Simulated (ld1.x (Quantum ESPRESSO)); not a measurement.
LDA (PZ) ultrasoft dataset for Am, scalar-relativistic all-electron reference.

```
Element                 : americium (Am)
Generator               : ld1.x (Quantum ESPRESSO) 7.5
Type                    : ultrasoft
Functional              : LDA (PZ)
Relativity              : scalar-relativistic
Frozen core             : [Xe] 4f14 5d10
Valence charge          : 17
Reference configuration : 5f6.5 6s2 6p6 6d0.5 7s2 7p0
Partial waves           : 6s (bound): rcut 2.00, rcutus 2.25 bohr; 7s (bound): rcut 2.00, rcutus 2.25 bohr; 6p (bound): rcut 2.65, rcutus 3.45 bohr; 7p (bound, empty): rcut 2.65, rcutus 3.45 bohr; 6d (bound): rcut 3.90, rcutus 4.80 bohr; 6d channel at 1.45 Ry: rcut 3.90, rcutus 4.80 bohr; 5f (bound): rcut 1.15, rcutus 1.45 bohr; 5f channel at 2.3 Ry: rcut 1.15, rcutus 1.45 bohr
Local potential         : all-electron potential smoothed inside 3.05 bohr (lloc = -1)
Core correction         : none
Augmentation charge     : PSQ, radius 1.00 bohr
```

All-electron outer shells of the reference configuration (LDA (PZ), scalar-relativistic, ld1.x):

```
shell  level (eV)  outermost node (bohr)  outermost maximum (bohr)
   5p     -235.02                   0.39                      0.67
   5d     -113.38                   0.41                      0.75
   6s      -52.66                   0.73                      1.26
   6p      -24.27                   0.83                      1.52
   7s       -4.38                   1.65                      3.31
   5f       -4.38                   0.41                      0.95
   6d       -1.82                   1.00                      2.36
   7p       -1.12                   2.12                      4.93
```

Calculated quality:

| Quantity | Value |
| --- | --- |
| Configuration tests | test run stopped at test 1 of 9 (negative rho) |
| Lowest eigenvalue of the overlap operator | -0.48 (p channel); it is negative, so in a basis up to 400 Ry S is not positive definite and the file is unfit for use |
| Density cutoff estimated by the generator | 567 Ry |

The ghost test of this file was not conclusive. Its overlap operator is not positive definite in a basis up to 400 Ry (lowest eigenvalue p -0.48), so the file is unfit for use: the generalised eigenproblem breaks down once the basis is large enough, and its test numbers describe a broken file.

Generation and tests took about 1.8 s on one core of a shared server CPU.
